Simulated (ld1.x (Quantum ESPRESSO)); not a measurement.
The numbers below are computed, except where a source is named.
# Pseudopotentials across the periodic table

Generated with ld1.x 7.5 (TM, RRKJ, ultrasoft, PAW), atompaw 4.2 or ONCVPSP 4.0.1. The cutoff is in Ry: for ld1.x and atompaw files where the sum of valence levels is converged to 10 mRy in a Bessel basis, for ONCV files where the hardest occupied wave has 1 mHa per electron of residual kinetic energy. The error is the largest all-electron minus pseudo excitation energy over each file’s own test configurations (ionisations up to +4, promotions, holes and added fractions of an electron), all of which were solved. The labels leave out finer settings (local radius, basis sizes, second energies), which also bear on the numbers. Spin-polarised tests are not counted. The rows are a selection from randomly drawn settings: files with unsolved tests, undetermined cutoffs or missed reference levels are left out.

A true bound ghost makes a file unfit for plane-wave use even where its test errors are small: the radial tests pick states by their node count and pass the ghost by.

| element | potential | cutoff (Ry) | largest error (meV) | bound ghosts |
| --- | --- | --- | --- | --- |
| N | ultrasoft, PBE, scalar-relativistic, rc 0.80/2.20 (sp), local smoothed, core correction yes, reference 2s1.5 2p3.5 | 50 | +259 | none |
| F | PAW, PBE, scalar-relativistic, rc 0.90/1.50/1.30 (spd), local smoothed, core correction yes, reference 2s2 2p4.5 | 35 | -62 | none |
| Mo | TM, PBE, scalar-relativistic, rc 0.94/1.60/1.70 (spd), local s, core correction yes, reference 4s2 4p6 4d3 5s0 5p0 | 140 | +84 | none |
| Sn | TM, PBE, scalar-relativistic, rc 1.90/2.40 (sp), local s, core correction yes, reference 5s2 5p2 | 21 | -330 | none |
| Bi | TM, PBE, scalar-relativistic, rc 1.85/1.85/1.65 (spd), local smoothed, core correction no, reference 5d10 6s2 6p1 | 60 | -130 | none |
| Fr | PAW, PBE, scalar-relativistic, rc 2.35/3.40/4.00 (spd), local smoothed, core correction yes, reference 6s2 6p6 6d0 7s0.5 7p0 | 8 | -46 | none |

(1) Fill in the row for Fr: TM, revPBE, scalar-relativistic, rc 3.40/3.15/3.30 (spd), local smoothed, core correction yes, reference 6p6 7s1 7p0.

(2) Fill in the row for Am: RRKJ, LDA (PZ), scalar-relativistic, rc 1.95/2.05/2.90 (spd), local s, core correction no, reference 6s2 6p6 6d1 7s0 7p0.

## Answers

(1) cutoff 8 Ry, largest error -26 meV, bound ghosts: s.

(2) cutoff 40 Ry, largest error +2253 meV, bound ghosts: none.

Timing: 8 timed runs behind this needed 0.69 to 2.9 s of wall time each (median 1.1 s), on one thread (processor not recorded).
